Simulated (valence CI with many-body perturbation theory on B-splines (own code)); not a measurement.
# Level structure of Es XCIII

Calculated by relativistic CI+MBPT: five valence electrons over a frozen Dirac-Fock core [He], a basis of 9 s, 9 p, 8 d, 6 f, 3 g, 1 h functions for each j, with the one-electron correlation potential Σ1 (screened to all orders), the two-electron term Σ2, the three-electron term Σ3, Breit, model QED; selected single and double excitations, second order for the rest (own B-spline code, finite nucleus).

The last digits are not significant, and no measured levels were compared; by estimate large intervals hold to a few tenths of a per cent, small ones and those within an open d or f shell to about a per cent. Among the levels kept, up to 1500 cm⁻¹ of a level comes from second order outside the variational space, and about a tenth of that is noise between levels of different J, which matters for small intervals.

Levels 1 to 45 of 83, with energies above the lowest level, (2s^2 2p1/2^2 2p3/2) J=3/2. "Leading %" is the weight of the configuration and term that name the level; weights of strongly mixed levels are sums over their largest components and can fall short. In the jj column 3d3/2^4 stands for four electrons in 3d with j = 3/2.

| No. | Configuration | Term | J | E (Ry) | Leading % | Leading jj | g | Second component |
| --- | --- | --- | --- | --- | --- | --- | --- | --- |
| 1 | 2s2 2p3 | 2P° | 3/2 | 0.0 | 50 | 2s^2 2p1/2^2 2p3/2 (100 %) | 1.272 | 28 % 2s2 2p3 2D° |
| 2 | 2s2 2p3 | 4S° | 3/2 | 420.0 | 56 | 2s^2 2p1/2 2p3/2^2 (100 %) | 1.408 | 44 % 2s2 2p3 2D° |
| 3 | 2s2 2p3 | 2D° | 5/2 | 421.4 | 100 | 2s^2 2p1/2 2p3/2^2 (100 %) | 1.127 |  |
| 4 | 2s2 2p3 | 2P° | 1/2 | 428.0 | 100 | 2s^2 2p1/2 2p3/2^2 (100 %) | 0.564 |  |
| 5 | 2s 2p4 | 4P | 5/2 | 461.5 | 68 | 2s 2p1/2^2 2p3/2^2 (100 %) | 1.400 | 32 % 2s 2p4 2D |
| 6 | 2s 2p4 | 2S | 1/2 | 473.6 | 66 | 2s 2p1/2^2 2p3/2^2 (100 %) | 1.919 | 23 % 2s 2p4 4P |
| 7 | 2s 2p4 | 2P | 3/2 | 473.7 | 54 | 2s 2p1/2^2 2p3/2^2 (100 %) | 1.140 | 34 % 2s 2p4 2D |
| 8 | 2s2 2p3 | 2P° | 3/2 | 850.0 | 50 | 2s^2 2p3/2^3 (99 %) | 1.263 | 28 % 2s2 2p3 2D° |
| 9 | 2s 2p4 | 4P | 3/2 | 885.4 | 87 | 2s 2p1/2 2p3/2^3 (100 %) | 1.568 | 9 % 2s 2p4 2D |
| 10 | 2s 2p4 | 2D | 5/2 | 888.5 | 68 | 2s 2p1/2 2p3/2^3 (100 %) | 1.250 | 32 % 2s 2p4 4P |
| 11 | 2s 2p4 | 2P | 1/2 | 897.1 | 66 | 2s 2p1/2 2p3/2^3 (100 %) | 1.302 | 34 % 2s 2p4 4P |
| 12 | 2s 2p4 | 2D | 3/2 | 897.2 | 57 | 2s 2p1/2 2p3/2^3 (100 %) | 0.958 | 42 % 2s 2p4 2P |
| 13 | 2p5 | 2P° | 3/2 | 943.0 | 99 | 2p1/2^2 2p3/2^3 (99 %) | 1.268 |  |
| 14 | 2s2 2p2 3s | 4P | 1/2 | 1135.0 | 45 | 2s^2 2p1/2^2 3s (100 %) | 1.965 | 33 % 2s2 2p2 3s 2S |
| 15 | 2s2 2p2 3p | 2P° | 1/2 | 1147.6 | 48 | 2s^2 2p1/2^2 3p1/2 (100 %) | 0.624 | 37 % 2s2 2p2 3p 4D° |
| 16 | 2s2 2p2 3p | 2P° | 3/2 | 1272.7 | 36 | 2s^2 2p1/2^2 3p3/2 (100 %) | 1.306 | 19 % 2s2 2p2 3p 4D° |
| 17 | 2s2 2p2 3d | 2D | 3/2 | 1281.9 | 44 | 2s^2 2p1/2^2 3d3/2 (100 %) | 0.770 | 32 % 2s2 2p2 3d 4F |
| 18 | 2s2 2p2 3d | 2D | 5/2 | 1310.6 | 38 | 2s^2 2p1/2^2 3d5/2 (100 %) | 1.174 | 18 % 2s2 2p2 3d 4D |
| 19 | 2s 2p4 | 4P | 1/2 | 1320.9 | 43 | 2s 2p3/2^4 (100 %) | 1.878 | 34 % 2s 2p4 2S |
| 20 | 2p5 | 2P° | 1/2 | 1367.1 | 100 | 2p1/2 2p3/2^4 (100 %) | 0.564 |  |
| 21 | 2s2 2p2 3s | 4P | 3/2 | 1557.9 | 88 | 2s^2 2p1/2 2p3/2 3s (100 %) | 1.626 | 10 % 2s2 2p2 3s 2P |
| 22 | 2s2 2p2 3s | 2P | 1/2 | 1559.0 | 67 | 2s^2 2p1/2 2p3/2 3s (100 %) | 1.268 | 33 % 2s2 2p2 3s 4P |
| 23 | 2s2 2p2 3s | 2D | 5/2 | 1559.0 | 66 | 2s^2 2p1/2 2p3/2 3s (100 %) | 1.267 | 34 % 2s2 2p2 3s 4P |
| 24 | 2s2 2p2 3s | 2D | 3/2 | 1559.9 | 64 | 2s^2 2p1/2 2p3/2 3s (100 %) | 0.909 | 35 % 2s2 2p2 3s 2P |
| 25 | 2s2 2p2 3p | 4P° | 1/2 | 1570.1 | 50 | 2s^2 2p1/2 2p3/2 3p1/2 (100 %) | 1.711 | 28 % 2s2 2p2 3p 4D° |
| 26 | 2s2 2p2 3p | 4D° | 3/2 | 1570.4 | 53 | 2s^2 2p1/2 2p3/2 3p1/2 (100 %) | 1.091 | 23 % 2s2 2p2 3p 2D° |
| 27 | 2s2 2p2 3p | 2F° | 5/2 | 1571.1 | 51 | 2s^2 2p1/2 2p3/2 3p1/2 (100 %) | 1.001 | 30 % 2s2 2p2 3p 2D° |
| 28 | 2s2 2p2 3p | 2P° | 3/2 | 1577.1 | 43 | 2s^2 2p1/2 2p3/2 3p1/2 (99 %) | 1.267 | 23 % 2s2 2p2 3p 2D° |
| 29 | 2s 2p3 3s | 4P° | 5/2 | 1595.1 | 50 | 2s 2p1/2^2 2p3/2 3s (100 %) | 1.542 | 24 % 2s 2p3 3s 6S° |
| 30 | 2s 2p3 3s | 2P° | 3/2 | 1598.5 | 36 | 2s 2p1/2^2 2p3/2 3s (99 %) | 1.371 | 22 % 2s 2p3 3s 4S° |
| 31 | 2s 2p3 3s | 2P° | 1/2 | 1606.0 | 44 | 2s 2p1/2^2 2p3/2 3s (100 %) | 0.812 | 29 % 2s 2p3 3s 4D° |
| 32 | 2s 2p3 3s | 2P° | 3/2 | 1607.2 | 40 | 2s 2p1/2^2 2p3/2 3s (100 %) | 1.347 | 20 % 2s 2p3 3s 4S° |
| 33 | 2s 2p3 3p | 2D | 5/2 | 1608.5 | 27 | 2s 2p1/2^2 2p3/2 3p1/2 (100 %) | 1.276 | 19 % 2s 2p3 3p 4D |
| 34 | 2s 2p3 3p | 4P | 3/2 | 1608.7 | 30 | 2s 2p1/2^2 2p3/2 3p1/2 (100 %) | 1.600 | 19 % 2s 2p3 3p 6P |
| 35 | 2s 2p3 3p | 2P | 1/2 | 1618.4 | 37 | 2s 2p1/2^2 2p3/2 3p1/2 (100 %) | 1.255 | 19 % 2s 2p3 3p 4P |
| 36 | 2s 2p3 3p | 2D | 3/2 | 1618.5 | 36 | 2s 2p1/2^2 2p3/2 3p1/2 (100 %) | 0.941 | 20 % 2s 2p3 3p 4F |
| 37 | 2s2 2p2 4s | 4P | 1/2 | 1663.9 | 45 | 2s^2 2p1/2^2 4s (100 %) | 1.981 | 33 % 2s2 2p2 4s 2S |
| 38 | 2s2 2p2 4p | 2P° | 1/2 | 1668.9 | 48 | 2s^2 2p1/2^2 4p1/2 (100 %) | 0.643 | 37 % 2s2 2p2 4p 4D° |
| 39 | 2s2 2p2 3p | 4D° | 5/2 | 1694.3 | 51 | 2s^2 2p1/2 2p3/2 3p3/2 (100 %) | 1.388 | 36 % 2s2 2p2 3p 4P° |
| 40 | 2s2 2p2 3p | 2P° | 1/2 | 1694.7 | 38 | 2s^2 2p1/2 2p3/2 3p3/2 (100 %) | 1.539 | 29 % 2s2 2p2 3p 4P° |
| 41 | 2s2 2p2 3p | 2D° | 3/2 | 1695.0 | 52 | 2s^2 2p1/2 2p3/2 3p3/2 (100 %) | 1.064 | 19 % 2s2 2p2 3p 2P° |
| 42 | 2s2 2p2 3p | 2F° | 7/2 | 1695.2 | 66 | 2s^2 2p1/2 2p3/2 3p3/2 (100 %) | 1.184 | 34 % 2s2 2p2 3p 4D° |
| 43 | 2s2 2p2 3p | 4S° | 3/2 | 1698.0 | 35 | 2s^2 2p1/2 2p3/2 3p3/2 (100 %) | 1.415 | 28 % 2s2 2p2 3p 2D° |
| 44 | 2s2 2p2 3p | 2D° | 5/2 | 1698.5 | 68 | 2s^2 2p1/2 2p3/2 3p3/2 (100 %) | 1.143 | 14 % 2s2 2p2 3p 2F° |
| 45 | 2s2 2p2 3p | 2P° | 1/2 | 1701.4 | 88 | 2s^2 2p1/2 2p3/2 3p3/2 (100 %) | 0.563 | 8 % 2s2 2p2 3p 4D° |

The ionisation energy to 2s2 2p2 3P_0 of the next ion comes out as 31131 eV (NIST: 31100 ± 400 eV (theoretical)). All 83 levels together are meant to be complete up to 1773.4 Ry.

The calculation behind this took 3 min of wall time on one thread of Arm Neoverse V1. The host was shared with other jobs.
